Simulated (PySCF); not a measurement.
One formula, C7H8NP, several structures.

PySCF, wB97X-D/def2-SVPD, density fitting, gas phase; each molecule at its own GFN2-xTB geometry, one conformer. Singlet excitations by full TDDFT with frozen cores and triplets by Tamm–Dancoff TDDFT. 

Torsions of the conformers computed, which needn't be the lowest (atom-mapped SMILES):
- `[CH:1]#[C:2][c:3]1[cH:4][n:5]([CH2:6][CH3:7])[cH:8][p:9]1`: C4–N5–C6–C7 -88°
- `[CH2:1]=[CH:2][c:3]1[n:4][cH:5][c:6]([CH3:7])[cH:8][p:9]1`: C1–C2–C3–N4 180°
- `[cH:1]1[cH:2][c:3]([P:4]2[CH2:5][CH2:6]2)[cH:7][cH:8][n:9]1`: C2–C3–P4–C5 116°
- `[cH:1]1[cH:2][n:3][c:4]([CH:5]2[CH2:6][CH2:7]2)[p:8][cH:9]1`: N3–C4–C5–C6 -144°
- `[CH2:1]=[CH:2][c:3]1[n:4][cH:5][cH:6][p:7][c:8]1[CH3:9]`: C1–C2–C3–N4 0°

Reference: `C#Cc1cn(CC)cp1`, with HOMO energy -8.18 eV, LUMO energy 1.17 eV, lowest singlet excitation 5.23 eV, lowest triplet excitation 3.64 eV, mean polarisability 115.0 au and dipole moment 4.61 D.

Changes against it:

```csv
molecule,Δ electronic energy (kcal/mol),Δ HOMO energy (eV),Δ LUMO energy (eV),Δ lowest singlet excitation (eV),Δ lowest triplet excitation (eV),Δ mean polarisability (au),Δ dipole moment (D)
c1cnc(C2CC2)pc1,-16.6,-0.43,-1.27,-1.37,-0.58,-5.1,-3.80
C=Cc1nccpc1C,-21.9,-0.55,-1.59,-1.20,-0.52,+0.9,-3.87
```

Rows whose labels were lost:

```
row  Δ electronic energy (kcal/mol)  Δ HOMO energy (eV)  Δ LUMO energy (eV)  Δ lowest singlet excitation (eV)  Δ lowest triplet excitation (eV)  Δ mean polarisability (au)  Δ dipole moment (D)
  P                           -27.0               -0.83               -0.54                             -0.35                             +0.60                        -7.4                -2.43
  Q                           -21.4               -0.15               -1.51                             -1.49                             -0.96                        +3.3                -2.68
```

**Question.** Which row belongs to which of `C=Cc1ncc(C)cp1` and `c1cc(P2CC2)ccn1`?

**Answer.** P = `c1cc(P2CC2)ccn1` and Q = `C=Cc1ncc(C)cp1`. P and Q are told apart most clearly by the lowest triplet excitation (+0.60 against -0.96 eV).

**Question.** Which row has the smallest HOMO–LUMO gap and which the largest, and does the HOMO or the LUMO shift more there?

**Answer.** Smallest, counted from the reference: Q, -1.36 eV (HOMO -0.15, LUMO -1.51), the larger shift being that of the LUMO. Largest: P, +0.29 eV (HOMO -0.83, LUMO -0.54), the larger shift being that of the HOMO.

Note: wB97X-D ran without an empirical dispersion term, which enters the total energy and its gradient alone.

Time and hardware: 5 timed runs behind this (TDDFT wB97X-D/def2-SVPD; inputs of 17 atoms) needed 44 s to 3 min of wall time each (median 2.9 min), on one thread of Arm Neoverse N1 or Intel Xeon 6975P-C (where recorded). Some hosts were shared, so the times are rough.
